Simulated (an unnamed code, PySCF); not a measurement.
Here is a job for PySCF.
```python
from pyscf import gto, scf, cc

mol = gto.Mole()
mol.atom = '''
    C    -3.93813186    0.42639056   -0.18092036
    O    -2.66673274    0.37620914    0.39975709
    C    -1.67106276   -0.04251117   -0.51103363
    C    -0.30625530   -0.04512537    0.17319723
    O     0.62913748   -0.50248614   -0.75970812
    C     1.92040989   -0.78570668   -0.19492530
    C     2.73596814    0.41856462    0.40718386
    O     3.94841891    0.08901534    0.74170506
    H    -4.25123502   -0.56067449   -0.54990048
    H    -3.96872453    1.13338012   -1.02186076
    H    -4.62798104    0.75731419    0.59446895
    H    -1.89534388   -1.05535982   -0.88046116
    H    -1.63840267    0.63301139   -1.37882993
    H    -0.33803835   -0.70667956    1.05412469
    H    -0.07216048    0.96936563    0.52334192
    H     2.49653426   -1.20090522   -1.02455141
    H     1.81384710   -1.56113191    0.57912330
    H     2.65500603    1.24483778   -0.38776092
    H     2.09434067    0.81526367    1.27726250
'''
mol.basis = 'sto-3g'
mol.charge = -1
mol.verbose = 4
mol.build()

mf = scf.RHF(mol)
mf.kernel()

mycc = cc.CCSD(mf, frozen=8)
mycc.kernel()
et = mycc.ccsd_t()
print('E(CCSD(T)) = %.10f' % (mycc.e_tot + et))
```

Task: Give the equivalent unnamed-code input.

Result: One answer among several that fit: 
Unnamed-code input:
```yaml
crystal:
  periodic: [false, false, false]
  atoms:
    - {symbol: C, position_ang: [-3.93813186, 0.42639056, -0.18092036]}
    - {symbol: O, position_ang: [-2.66673274, 0.37620914, 0.39975709]}
    - {symbol: C, position_ang: [-1.67106276, -0.04251117, -0.51103363]}
    - {symbol: C, position_ang: [-0.30625530, -0.04512537, 0.17319723]}
    - {symbol: O, position_ang: [0.62913748, -0.50248614, -0.75970812]}
    - {symbol: C, position_ang: [1.92040989, -0.78570668, -0.19492530]}
    - {symbol: C, position_ang: [2.73596814, 0.41856462, 0.40718386]}
    - {symbol: O, position_ang: [3.94841891, 0.08901534, 0.74170506]}
    - {symbol: H, position_ang: [-4.25123502, -0.56067449, -0.54990048]}
    - {symbol: H, position_ang: [-3.96872453, 1.13338012, -1.02186076]}
    - {symbol: H, position_ang: [-4.62798104, 0.75731419, 0.59446895]}
    - {symbol: H, position_ang: [-1.89534388, -1.05535982, -0.88046116]}
    - {symbol: H, position_ang: [-1.63840267, 0.63301139, -1.37882993]}
    - {symbol: H, position_ang: [-0.33803835, -0.70667956, 1.05412469]}
    - {symbol: H, position_ang: [-0.07216048, 0.96936563, 0.52334192]}
    - {symbol: H, position_ang: [2.49653426, -1.20090522, -1.02455141]}
    - {symbol: H, position_ang: [1.81384710, -1.56113191, 0.57912330]}
    - {symbol: H, position_ang: [2.65500603, 1.24483778, -0.38776092]}
    - {symbol: H, position_ang: [2.09434067, 0.81526367, 1.27726250]}
basis:
  gaussian:
    orbitals: STO-3G
total_charge: -1
magnetization: {spin_polarized: false}
correlation: {method: ccsd_t, electrons: outside_noble_gas}
accuracy: high
```

Both were run: PySCF gave -415.167001 Eh and the unnamed code -415.167001 Eh, 0.000 mEh apart.
